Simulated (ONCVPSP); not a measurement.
## Building the ONCV potential for Sb (PBEsol, scalar-relativistic).

antimony (Sb), optimised norm-conserving Vanderbilt (ONCV), made with ONCVPSP 4.0.1 (PBEsol, scalar-relativistic). Core [Kr], reference 4d10 5s1.5 5p3.5. Waves: 5s: rc 1.45 bohr, ncon 4, nbas 7, qcut 5.4 1/bohr, 2 projectors, debl 0.4 Ha; 5p: rc 1.95 bohr, ncon 5, nbas 10, qcut 5 1/bohr, 2 projectors, debl 3.5 Ha; 4d: rc 1.55 bohr, ncon 5, nbas 9, qcut 9.9 1/bohr, 1 projector; f scattering state at 0.28 Ha: rc 1.45 bohr, ncon 4, nbas 6, qcut 6.9 1/bohr, 1 projector. Local part: polynomial inside 1.25 bohr (lpopt 5, dvloc0 6 Ha). Core correction: Teter function, fcfact 2.25, rcfact 1.3.

All-electron outer shells of the reference configuration (PBEsol, scalar-relativistic, ld1.x):

```tsv
shell	level (eV)	outermost node (bohr)	outermost maximum (bohr)
4s	-149.36	0.39	0.73
4p	-102.37	0.39	0.76
4d	-34.16	0.38	0.84
5s	-13.28	0.95	1.88
5p	-5.14	1.04	2.32
```

**Question.** Does this generation succeed?

**Answer.** No. ONCVPSP 4.0.1 stopped with "optimize: ERROR ps0norm > uunorm, code will stop": the continuity conditions at rc already need more norm inside rc than the all-electron wave has, so norm conservation cannot be met. It happened in the s channel.

Time and hardware: the ONCVPSP run behind this lasted 0.2 s of wall time on one thread (processor not recorded).
